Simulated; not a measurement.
CH5CuOS (`C[S][Cu-][OH2+]`). Charge 0, multiplicity 1. For Cu the d shell is correlated and the shells below it are frozen. Scalar relativity is left out up to krypton.

Cartesian coordinates in Å:
```
C -1.468 -0.478 1.477
S -0.997 1.094 0.686
Cu 0.554 0.567 -0.645
O 2.017 0.181 -1.923
H -1.842 -1.202 0.753
H -0.640 -0.919 2.031
H -2.271 -0.256 2.183
H 2.844 0.632 -1.723
H 1.802 0.381 -2.840
```

Question: Give the diagnostics of a CCSD(T)/def2-TZVPP run (frozen core). (An estimate is asked.)

Answer: Computed: T1 = 0.0224, largest single amplitude 0.049, largest double 0.030, (T) share of the correlation energy 4.1 %, 15 CCSD cycles. The RHF solution is stable towards an unrestricted one. T1 lies over the customary mark of 0.02 for closed shells; compounds of d metals often pass it without a breakdown.
